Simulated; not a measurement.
All-electron atom: W43+ in [Ar] 3d9.75 4s2 4p1 4f0.25 (fractional occupations, a model configuration). Calculated with a radial shooting solver on a logarithmic mesh with Libxc functionals: scalar-relativistic Kohn-Sham, LDA (Slater exchange, Perdew-Wang correlation), spin-polarised, spherical densities, point nucleus; open shells are filled with parallel spins first (spin-orbit coupling, left out, can overturn this in heavy ions).

Radial electron density D(r) = 4 pi r^2 rho(r):

r (bohr)  D(r) (e/bohr)   spin D(r)
0.001773          18.05  -0.0000845
0.001999          21.35  -0.0000337
0.002254          25.15   0.0000603
0.002521          29.17    0.000208
0.002842          34.02    0.000464
0.003205          39.44    0.000872
0.003613          45.40     0.00151
0.004074          51.87     0.00248
0.004593          58.74     0.00395
0.005179          65.88     0.00614
0.005839          73.09     0.00937
0.006584          80.12      0.0141
0.007423          86.65      0.0208
0.00837           92.34      0.0305
0.009437          96.84      0.0441
0.01064           99.83      0.0628
0.012             101.1      0.0884
0.01353           100.6       0.123
0.01525           98.58       0.167
0.0172            95.46       0.224
0.01939           92.08       0.293
0.02186           89.44       0.375
0.02465           88.67       0.466
0.02779           90.72       0.560
0.03108           95.61       0.643
0.03505           103.8       0.714
0.03951           113.9       0.753
0.04455           124.0       0.749
0.05023           131.4       0.699
0.05664           133.9       0.619
0.06386           130.5       0.549
0.072             121.9       0.553
0.08118           110.7       0.705
0.09153           101.1        1.06
0.1032            96.63        1.61
0.1164            98.82        2.26
0.1312            105.7        2.81
0.1479            112.3        3.05
0.1668            112.8        2.84
0.188             103.9        2.25
0.212             86.16        1.62
0.239             64.39        1.38
0.2695            44.42        1.81
0.3039            30.06        2.79
0.3426            21.49        3.83
0.3832            16.64        4.31
0.4321            12.45        3.99
0.4872            8.319        2.99
0.5493            4.648        1.80
0.6193            2.087       0.862
0.6983           0.7324       0.322
0.7873           0.1959      0.0923
0.8877          0.03890      0.0198
1.001          0.005579     0.00308
1.128         0.0005609    0.000340

D(r) has 3 maxima, at r = 0.0123, 0.0562, 0.159 bohr, and minima at 0.0241, 0.105 bohr, inside which lie 1.91, 11.07 electrons.

The run behind this took 0.2 s (wall time) on one thread (processor not recorded).
